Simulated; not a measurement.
Values are calculated unless marked as measured or tabulated.
Q: Isoelectronic series with 54 electrons, each ion in its NIST ground configuration. Level of theory: scalar-relativistic Kohn-Sham, LDA (Slater exchange, Perdew-Wang correlation), spin-unpolarised, spherical densities, finite nucleus; Fermi nuclear charge, rms radius of each element as measured or else 0.836 A^(1/3) + 0.57 fm (a radial shooting solver on a logarithmic mesh with Libxc functionals). Total energies (hartree) and mean radii <r> (bohr) (* marks an orbital that is empty in some or all of the ions):

ion,configuration,E (hartree),5p*,4f,5s*,4d
Ho13+,[Kr] 4d10 4f6 5s2,-12554.1718,1.152,0.6256,1.067,0.5735
Er14+,[Kr] 4d10 4f7 5s1,-13012.7076,1.119,0.6083,1.038,0.5611
Tm15+,[Kr] 4d10 4f8,-13481.2200,1.087,0.5919,1.010,0.5492
Yb16+,[Kr] 4d10 4f8,-13959.8357,1.050,0.5680,0.9776,0.5346
Lu17+,[Kr] 4d10 4f8,-14448.2583,1.015,0.5464,0.9473,0.5207
Hf18+,[Kr] 4d10 4f8,-14946.6095,0.9833,0.5267,0.9188,0.5074
Ta19+,[Kr] 4d10 4f8,-15454.9120,0.9534,0.5086,0.8920,0.4948
W20+,[Kr] 4d10 4f8,-15973.2616,0.9253,0.4920,0.8667,0.4829
Re21+,[Kr] 4d10 4f8,-16501.7675,0.8988,0.4766,0.8427,0.4714
Os22+,[Kr] 4d10 4f8,-17040.4814,0.8740,0.4622,0.8201,0.4605
Ir23+,[Kr] 4d10 4f8,-17589.5874,0.8505,0.4489,0.7986,0.4501
Pt24+,[Kr] 4d10 4f8,-18149.1070,0.8283,0.4363,0.7782,0.4402
Au25+,[Kr] 4d10 4f8,-18719.1966,0.8072,0.4246,0.7587,0.4306
Hg26+,[Kr] 4d10 4f8,-19299.9299,0.7873,0.4135,0.7402,0.4215
Pb28+,[Kr] 4d10 4f8,-20493.8893,0.7502,0.3932,0.7056,0.4043
Bi29+,[Kr] 4d10 4f8,-21107.3472,0.7330,0.3839,0.6894,0.3963
Po30+,[Kr] 4d10 4f8,-21731.9205,0.7165,0.3750,0.6739,0.3885
At31+,[Kr] 4d10 4f8,-22367.9267,0.7008,0.3666,0.6590,0.3811
Rn32+,[Kr] 4d10 4f8,-23014.9553,0.6857,0.3586,0.6447,0.3739
Fr33+,[Kr] 4d10 4f8,-23673.9069,0.6713,0.3509,0.6310,0.3670
Ra34+,[Kr] 4d10 4f8,-24344.5348,0.6575,0.3436,0.6178,0.3603

Estimate the row of Tl27+ ([Kr] 4d10 4f8).

A: E (hartree) -19891.4686; 5p* 0.7683; 4f 0.4031; 5s* 0.7225; 4d 0.4127.

Time and hardware: 22 timed runs behind this took 0.14 to 0.16 s of wall time each (median 0.15 s), on one thread (processor not recorded).
